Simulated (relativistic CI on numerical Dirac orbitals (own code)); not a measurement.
# One change at a time: Rf XXVII

Base calculation: Dirac-Coulomb-Breit CI, orbitals from a KLI potential per configuration, QED by a radiative potential, unscaled Slater integrals.

CI space (outside the closed core [Kr] 4d10 4f14): 5s²5p⁶5d¹⁰, 5s²5p⁶5d⁹5f, 5s²5p⁶5d⁹6s, 5s²5p⁶5d⁹5g, 5s²5p⁵5d¹⁰5f, 5s²5p⁶5d⁹6p, 5s²5p⁵5d¹⁰5g, 5s5p⁶5d¹⁰5f, 5s²5p⁶5d⁹6d, 5s²5p⁵5d¹⁰6s. Double excitations out of closed p, d and f shells are left out; levels of such configurations are missing from the list, as are those of other unlisted configurations, and high levels can miss mixing partners.

Variants: (1) QED terms removed. Shifts of the energy above 5s²5p⁶5d¹⁰ ¹S0, in cm⁻¹, for the lowest level and the first level of each name with at least 55 % of one term (blank where a level changes its place among those of its configuration and J or its character, or is not in the variant):

```tsv
Level	Base	Δ(1)
5s²5p⁶5d¹⁰ ¹S0	0	0
5s²5p⁶5d⁹5f ³P°0	1289164	+299
5s²5p⁶5d⁹5f ³P°1	1305671	+281
5s²5p⁶5d⁹5f ³H°5	1329573	+298
5s²5p⁶5d⁹5f ³F°3	1347953	+289
5s²5p⁶5d⁹5f ³H°6	1357641	+155
5s²5p⁶5d⁹6s ³D3	1371535	-4473
5s²5p⁶5d⁹6s ¹D2	1381604	-4473
5s²5p⁶5d⁹5f ³F°4	1386235	+154
5s²5p⁶5d⁹5f ³G°5	1396837	+153
5s²5p⁶5d⁹5f ³D°1	1434296	+86
5s²5p⁶5d⁹5f ³H°4	1503910	-51
5s²5p⁶5d⁹5f ³G°3	1544800	-62
5s²5p⁶5d⁹6s ³D1	1552364	-4826
```

At this charge energies of transitions that change n are usually good to better than 1 %, and those within a shell (Δn = 0) to a few per cent.

Ionisation energy from the two ground configurations alone: base 790.856 eV. The NIST ASD value (theoretical) is 791 eV.

LS names give the leading component of a level, which can be under half, so a name can repeat, a term be missing and a line seem to break the LS rules.

Run times: of two timed runs behind this, the shorter took 1.3 s of wall time and the longer 1.6 s, on one thread of Arm Neoverse N1. The hosts were shared with other jobs.
